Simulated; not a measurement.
Reactions of `FC([SiH3])[SiH2][SiH3]`.

Computed with an electronic-structure code on PBE0-D4/def2-TZVP structures; ΔE is electronic, products minus reactants. CBS: MP2 limit from def2 TZ/QZ plus the TZ coupled-cluster correction, frozen cores. This one scheme is used for every species. DFT in def2-TZVPP. Elements past krypton have def2 core potentials. For Te outer-core shells are correlated without core-valence functions, which leaves a few kJ/mol of doubt a bond. One conformer a species, not always the lowest.

| reaction | CCSD(T)/CBS(def2) (kcal/mol) |
| --- | --- |
| `FC([SiH3])[SiH2][SiH3]` + H₂Te → `[SiH3][SiH2][TeH]` + `FC[SiH3]` | -18.7 |
| `FC([SiH3])[SiH2][SiH3]` + `CSS` → `CSS[SiH2][SiH3]` + `FC[SiH3]` | ? |
| `FC([SiH3])[SiH2][SiH3]` + NH₃ → `N[SiH2]C(F)[SiH3]` + SiH₄ | -11.8 |
| `FC([SiH3])[SiH2][SiH3]` + `B1C[SiH2]C1` → `[SiH3][SiH]1CBC1` + `FC[SiH2][SiH3]` | -4.0 |
| `FC([SiH3])[SiH2][SiH3]` + `N[SiH2]F` → `F[SiH2]N[SiH2][SiH3]` + `FC[SiH3]` | ? |
| `FC([SiH3])[SiH2][SiH3]` + H₂S → `FC([SiH3])[SiH2]S` + SiH₄ | ? |
| `FC([SiH3])[SiH2][SiH3]` → `FC[SiH]([SiH3])[SiH3]` | -4.7 |
| `FC([SiH3])[SiH2][SiH3]` + `O[SiH2]S` → `[SiH3][SiH2]O[SiH2]S` + `FC[SiH3]` | -26.0 |
| `FC([SiH3])[SiH2][SiH3]` → `FC[SiH2][SiH3]` + `[SiH2]` | 53.4 |

Q: Fill in the missing values. (Estimate.)

A: the program gave: `FC([SiH3])[SiH2][SiH3]` + `CSS` → `CSS[SiH2][SiH3]` + `FC[SiH3]`: -17.7 kcal/mol; `FC([SiH3])[SiH2][SiH3]` + `N[SiH2]F` → `F[SiH2]N[SiH2][SiH3]` + `FC[SiH3]`: -14.2 kcal/mol; `FC([SiH3])[SiH2][SiH3]` + H₂S → `FC([SiH3])[SiH2]S` + SiH₄: -14.4 kcal/mol.

Largest T1 diagnostic: 0.014, for `[SiH2]`.

Wall times of runs on species here (3 to 14 atoms): PBE0-D4/def2-TZVPP single point (20 runs), 0.25 to 6.5 s each on 2 to 4 threads, plus one NVIDIA H100 GPU for 2 of the runs; PBE0-D4/def2-TZVP vibrational analysis (11 runs), 0.9 s to 3.4 min each on 2 threads. They ran on various AMD EPYC, Arm Neoverse and Intel Xeon processors (where recorded). Some hosts and some GPUs were shared with other jobs. The program was a development build.
